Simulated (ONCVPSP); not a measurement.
Pseudopotential generation for strontium: ONCV, Wu-Cohen, scalar-relativistic.

| Quantity | Value |
| --- | --- |
| Element | strontium (Sr) |
| Generator | ONCVPSP 4.0.1 |
| Type | optimised norm-conserving Vanderbilt (ONCV) |
| Functional | Wu-Cohen |
| Relativity | scalar-relativistic |
| Frozen core | [Ar] 3d10 |
| Valence charge | 10 |
| Reference configuration | 4s2 4p6 5s2 |
| Partial waves | 4s+5s: rc 2.65 bohr, ncon 3, nbas 6, qcut 3.7 1/bohr, 3 projectors, debl 4 Ha; 4p: rc 2.25 bohr, ncon 4, nbas 8, qcut 7 1/bohr, 1 projector; d scattering state at 0.12 Ha: rc 2.65 bohr, ncon 3, nbas 6, qcut 3.8 1/bohr, 2 projectors, debl 1.9 Ha |
| Local potential | polynomial inside 2.20 bohr (lpopt 5, dvloc0 3 Ha) |
| Core correction | Teter function, fcfact 3.25, rcfact 1.25 |

In the d channel the program set the typed energies aside and used 0.050, 1.950 Ha.

(1) Estimate the cutoffs (Ha) at which the residual kinetic energy of the hardest occupied pseudo-wave falls to 1 and 0.1 mHa per electron.

(2) What does a ghost test show?

(3) Which valence shell sets the plane-wave cutoff?

(4) Tests: 4s2 4p6 5s1; 4s2 4p6 5s0; 4s2 4p6 5s1.5; 4s2 4p6 4d1 5s0. Which has the largest error in its energy relative to the reference configuration, and how large is it?

Results:

(1) 7.5 Ha and 13 Ha. The cutoffs count occupied waves only; projector 3 of the s channel, the hardest unoccupied one, needs 23 Ha at the loose tolerance.

(2) No bound ghost flagged; GHOST(+) flagged for s at 346.5 eV.

(3) 4p: 7 Ha for 1 mHa per electron, against 4 Ha for 4s.

(4) 4s2 4p6 5s0, with -6.1 meV (all-electron minus pseudo) on +16.72 eV.

Timing: the ONCVPSP run behind this needed 5.4 s of wall time on one thread (processor not recorded).
